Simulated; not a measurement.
`CC1(F)CO1` + H₂Te → `FC1([TeH])CO1` + CH₄ at 400 K and 1 bar (substitution at a C–C bond).

Isolated molecules relaxed with PBE0-D4/def2-TZVP; ΔE leaves out vibrations. CBS: MP2 limit from def2 TZ/QZ plus the TZ coupled-cluster correction, frozen cores. This one scheme is used for every species. def2 core potentials past Kr. For Te outer-core shells are correlated without core-valence functions, which leaves a few kJ/mol of doubt a bond.

```
        species  CCSD(T)/CBS energy (Eh)  H − E (kJ/mol)  S (J/(mol·K))
    `CC1(F)CO1`               -292.08901           229.3          322.5
           H₂Te               -268.91024            45.0          239.1
`FC1([TeH])CO1`               -520.52776           148.1          362.6
            CH₄                -40.46206           131.3          197.2
```

H − E and S are ideal-gas, rigid-rotor, harmonic terms from PBE0-D4/def2-TZVP, for one conformer and one mirror image of each species. 1 Eh = 2625.50 kJ/mol, R = 8.31446 J/(mol·K).

Task: By hand: ΔE, ΔH, ΔS and ΔG.

Result: ΔE = (-520.52776) + (-40.46206) − (-292.08901) − (-268.91024) = 0.00943 Eh = 24.8 kJ/mol. Δ(H − E) = 148.1 + 131.3 − 229.3 − 45.0 = 5.1, so ΔH = 29.9 kJ/mol. ΔS = 362.6 + 197.2 − 322.5 − 239.1 = -1.8 J/(mol·K). ΔG = 29.9 − 400 × (-1.8)/1000 = 30.6 kJ/mol.

Task: By hand: the equilibrium constant, and the temperature at which ΔG would vanish if ΔH and ΔS stayed fixed.

Result: log₁₀ K = −ΔG/(RT ln 10) = -4.0. ΔH and −TΔS have one sign here, so there is no such temperature.

The number of gas molecules stays the same, so ΔS is small and ΔH decides. A doubt of 5 kJ/mol in ΔE shifts log₁₀ K by 0.7 here. Other conformers and mirror images would add mixing entropy, several J/(mol·K) or more a flexible species. These are equilibria of isolated gas molecules and say nothing of rates. Largest T1 diagnostic: 0.012 (customary marks: 0.02 for closed shells, 0.045 for open ones).

ΔS is within the doubt of such terms, so its sign, and with it that verdict, could turn.

Wall times of runs on species here (3 to 10 atoms): PBE0-D4/def2-TZVP relaxation (4 runs), 0.85 to 38 s each; PBE0-D4/def2-TZVP vibrational analysis (4 runs), 1.5 s to 2 min each. They ran on 2 to 4 threads of Arm Neoverse V1 (where recorded). Some hosts were shared, so the times are rough. The program was a development build.
